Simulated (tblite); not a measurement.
C₄H₁₁O, charge +1, singlet, at a GFN2-xTB geometry; GFN1-xTB with ALPB(water) run with tblite.

The tblite input:
```
$ tblite run mol.xyz --method gfn1 --charge 1 --spin 0 --alpb water --json tblite.json --no-restart

# file mol.xyz
16

C     -2.24999774     0.05680657     0.65719871
C     -0.91957854    -0.60356075     0.37784443
O     -0.19265742     0.21989691    -0.60105836
C      1.21783078    -0.12448274    -0.83262314
C      2.12931606     0.36425592     0.26931634
H     -2.83191991    -0.57923587     1.31812288
H     -2.81664561     0.19265522    -0.26038291
H     -2.12287966     1.01913361     1.14906141
H     -0.32607304    -0.71148858     1.28845385
H     -1.04972636    -1.57822269    -0.09606423
H     -0.23940378     1.15398591    -0.30044584
H      1.25496917    -1.20880613    -0.94553522
H      1.46722061     0.34136857    -1.78909689
H      1.91935754    -0.11527906     1.22209943
H      3.15539598     0.12414714     0.00457424
H      2.06554098     1.44445251     0.38726227
```

### Question
Write the output that tblite gives for this input, abridged.

### Answer

```
xTB calculator
 | screened Coulomb repulsion
 | Coulomb electrostatics
 |  * isotropic Klopman-Ohno-Mataga-Nishimoto electrostatics
 |  * onsite third-order electrostatics
 | DFT-D3(BJ) dispersion correction
 | Interactions (3)
 | [1] alpb/gbsa reaction field model
 | [2] cds contribution to solvation
 | [3] empirical free energy shift and standard state/solvent correction

halogen bonding energy    0.0000000000000E+00 Eh
repulsion energy          2.2014549927876E-01 Eh
dispersion energy        -4.8197739234996E-03 Eh
interaction energy        2.1302845326961E-03 Eh
number of electrons       3.2000000000000E+01 e
integral cutoff           1.9731147476801E+01 bohr

------------------------------------------------------------
  cycle        total energy    energy error   density error
------------------------------------------------------------
      1     -18.64963362812  -1.8867090E+01   5.2809559E-01
      2     -18.68968418683  -4.0050559E-02   3.0475621E-01
      3     -18.69059770278  -9.1351594E-04   4.4989554E-02
      4     -18.69126776360  -6.7006082E-04   3.6753513E-03
      5     -18.69128215709  -1.4393495E-05   1.2374487E-03
      6     -18.69128305757  -9.0047132E-07   3.7703722E-04
      7     -18.69128314548  -8.7916092E-08   6.9336580E-05
      8     -18.69128315195  -6.4686390E-09   9.0170282E-06
------------------------------------------------------------

electronic energy        -1.8908739161839E+01 Eh
total energy             -1.8691283151951E+01 Eh

Post processing:
 | Mayer-Wiberg bond orders

[Info] JSON dump of results written to 'tblite.json'
```
